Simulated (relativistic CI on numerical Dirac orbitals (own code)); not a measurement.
Electric-dipole lines of Mc XXXVIII

Calculated at this level of theory: Dirac-Coulomb-Breit CI, KLI orbitals optimised for each configuration, model QED (radiative potential, 1s self-energy scaled to tabulated hydrogen-like ionisation energies up to Z = 110 and extrapolated), unscaled Slater integrals (own radial code, finite nucleus).

Configurations in the expansion (outside the closed core [Kr] 4d10 4f14): 5s²5p⁶5d¹⁰, 5s²5p⁶5d⁹5f, 5s²5p⁶5d⁹6s, 5s²5p⁶5d⁹5g, 5s²5p⁵5d¹⁰5f, 5s²5p⁶5d⁹6p, 5s²5p⁵5d¹⁰5g, 5s5p⁶5d¹⁰5f, 5s²5p⁶5d⁹6d. Double excitations out of closed p, d and f shells are left out; levels of such configurations are missing from the list, as are those of other unlisted configurations, and high levels can miss mixing partners.

```csv
λ vac (nm),Lower,Upper,A (s⁻¹),log gf,S velocity/length
2.5820,5s²5p⁶5d⁹5f ³D°2 [19],5s²5p⁵5d¹⁰5f ³D3 [94],5.45e+12,0.58,0.87
2.5916,5s²5p⁶5d⁹5f ³H°5 [20],5s²5p⁵5d¹⁰5f ³G4 [95],8.11e+12,0.87,0.98
2.5917,5s²5p⁶5d⁹5f ³H°4 [14],5s²5p⁵5d¹⁰5f ³G3 [92],8.44e+12,0.77,0.99
2.5919,5s²5p⁶5d⁹5g ³I6 [60],5s²5p⁵5d¹⁰5g ³H°5 [102],8.40e+12,0.97,0.89
2.6088,5s²5p⁶5d⁹5f ³G°4 [22],5s²5p⁵5d¹⁰5f ³G4 [95],4.06e+12,0.57,0.93
2.6107,5s²5p⁶5d⁹5f ³F°3 [21],5s²5p⁵5d¹⁰5f ³D3 [94],5.22e+12,0.57,0.93
2.8510,5s²5p⁶5d¹⁰ ¹S0 [1],5s²5p⁶5d⁹6p ¹P°1 [32],3.04e+12,0.05,0.91
3.4049,5s²5p⁶5d¹⁰ ¹S0 [1],5s²5p⁶5d⁹6p ³D°1 [29],3.90e+12,0.31,0.77
3.9665,5s²5p⁶5d⁹5f ³H°6 [8],5s²5p⁶5d⁹6d ³G5 [71],7.14e+11,0.27,0.92
4.0858,5s²5p⁶5d⁹5f ³H°5 [4],5s²5p⁶5d⁹6d ³G4 [67],7.57e+11,0.23,0.93
4.1703,5s²5p⁶5d¹⁰ ¹S0 [1],5s²5p⁶5d⁹5f ¹P°1 [23],1.26e+13,0.99,0.66
4.8442,5s²5p⁶5d⁹5f ³P°0 [2],5s²5p⁶5d⁹5g ³D1 [47],1.49e+12,0.20,0.79
4.9020,5s²5p⁶5d⁹5f ³P°1 [3],5s²5p⁶5d⁹5g ³D1 [47],2.02e+12,0.34,0.80
4.9608,5s²5p⁶5d⁹5f ³D°2 [5],5s²5p⁶5d⁹5g ³F2 [49],9.77e+11,0.26,0.82
4.9765,5s²5p⁶5d⁹5f ³D°2 [5],5s²5p⁶5d⁹5g ³G3 [48],1.09e+12,0.45,0.86
5.0247,5s²5p⁶5d⁹5f ³F°3 [6],5s²5p⁶5d⁹5g ³G3 [48],1.30e+12,0.54,0.83
5.0344,5s²5p⁶5d⁹5f ³G°4 [7],5s²5p⁶5d⁹5g ³G3 [48],7.79e+11,0.32,0.87
5.0422,5s²5p⁶5d⁹5f ³F°3 [6],5s²5p⁶5d⁹5g ¹G4 [45],9.93e+11,0.53,0.91
5.0426,5s²5p⁶5d⁹5f ¹D°2 [9],5s²5p⁵5d¹⁰5f ¹D2 [53],1.31e+12,0.40,0.81
5.0484,5s²5p⁶5d⁹5f ¹D°2 [9],5s²5p⁵5d¹⁰5f ¹F3 [52],1.54e+12,0.62,0.81
5.0520,5s²5p⁶5d⁹5f ³G°4 [7],5s²5p⁶5d⁹5g ¹G4 [45],6.91e+11,0.38,0.83
5.0939,5s²5p⁶5d⁹5f ³H°6 [8],5s²5p⁵5d¹⁰5f ³G5 [50],8.54e+11,0.56,0.92
5.1088,5s²5p⁶5d⁹5f ³G°4 [7],5s²5p⁶5d⁹5g ¹H5 [43],1.28e+12,0.74,0.96
5.1130,5s²5p⁶5d⁹5f ³H°4 [14],5s²5p⁶5d⁹5g ³I5 [58],1.67e+12,0.86,0.98
5.1228,5s²5p⁶5d⁹5f ³H°5 [4],5s²5p⁶5d⁹5g ³I6 [40],1.63e+12,0.92,1.00
5.1248,5s²5p⁶5d⁹5f ³F°4 [10],5s²5p⁵5d¹⁰5f ³F4 [51],1.18e+12,0.62,0.81
5.1597,5s²5p⁶5d⁹5f ³G°5 [11],5s²5p⁵5d¹⁰5f ³F4 [51],9.57e+11,0.54,0.90
5.1733,5s²5p⁶5d⁹5f ³D°3 [12],5s²5p⁵5d¹⁰5f ¹F3 [52],1.29e+12,0.56,0.85
5.1812,5s²5p⁶5d⁹5f ³D°3 [12],5s²5p⁵5d¹⁰5f ³F4 [51],1.01e+12,0.56,0.85
5.1883,5s²5p⁶5d⁹5f ³F°4 [10],5s²5p⁵5d¹⁰5f ³G5 [50],1.02e+12,0.66,0.87
5.2240,5s²5p⁶5d⁹5f ³G°5 [11],5s²5p⁵5d¹⁰5f ³G5 [50],7.08e+11,0.50,0.83
5.2557,5s²5p⁶5d⁹5g ³I6 [40],5s²5p⁵5d¹⁰5g ³H°5 [86],1.71e+12,0.89,0.78
5.2587,5s²5p⁶5d⁹5g ³I7 [41],5s²5p⁵5d¹⁰5g ³H°6 [87],1.70e+12,0.96,0.77
5.3126,5s²5p⁶5d⁹5f ³G°4 [22],5s²5p⁶5d⁹5g ³H5 [64],1.50e+12,0.84,0.93
5.3203,5s²5p⁶5d⁹5f ³H°6 [8],5s²5p⁶5d⁹5g ³I7 [41],1.52e+12,0.99,1.01
5.3230,5s²5p⁶5d⁹5f ³H°5 [4],5s²5p⁵5d¹⁰5f ³G4 [37],1.13e+12,0.63,0.96
5.3295,5s²5p⁶5d⁹5f ³G°5 [11],5s²5p⁶5d⁹5g ³H6 [44],1.40e+12,0.89,0.96
5.3324,5s²5p⁶5d⁹5f ³H°5 [20],5s²5p⁶5d⁹5g ³I6 [60],1.55e+12,0.94,0.98
5.3452,5s²5p⁶5d⁹5f ³D°1 [13],5s²5p⁵5d¹⁰5f ¹D2 [53],1.15e+12,0.39,0.91
5.4038,5s²5p⁶5d⁹5f ³H°6 [8],5s²5p⁵5d¹⁰5f ³G5 [39],7.17e+11,0.54,1.01
6.1243,5s²5p⁶5d⁹6p ³F°2 [28],5s²5p⁶5d⁹6d ³G3 [76],1.43e+12,0.75,1.01
6.1459,5s²5p⁶5d⁹6p ³F°3 [27],5s²5p⁶5d⁹6d ³G4 [67],1.42e+12,0.86,1.02
7.1291,5s²5p⁶5d⁹6s ³D3 [15],5s²5p⁶5d⁹6p ³F°4 [30],8.98e+11,0.79,1.00
7.1373,5s²5p⁶5d⁹6s ³D2 [25],5s²5p⁶5d⁹6p ³F°3 [56],8.91e+11,0.68,1.00
11.854,5s²5p⁶5d⁹6p ³F°4 [30],5s²5p⁶5d⁹6d ³G5 [71],3.38e+11,0.89,0.99
```

Terms are leading LS components. Brackets give the number of a level in order of energy, since labels repeat. The list gives strong lines, with weight on those to low levels. Levels whose partners in the same complex of configurations lie outside the list can be far off, and so can their lines. Rates are taken at the computed energies, electric ones in the length gauge. A velocity-to-length ratio far from 1 marks an uncertain rate.

At this charge energies of transitions that change n are usually good to better than 1 %, and those within a shell (Δn = 0) to a few per cent.

LS names give the leading component of a level, which can be under half, so a name can repeat, a term be missing and a line seem to break the LS rules.

Timing: the run behind this took 1.1 s of wall time on one thread of Intel Xeon Platinum 8375C (Ice Lake). The host was shared with other jobs, which can slow a run.
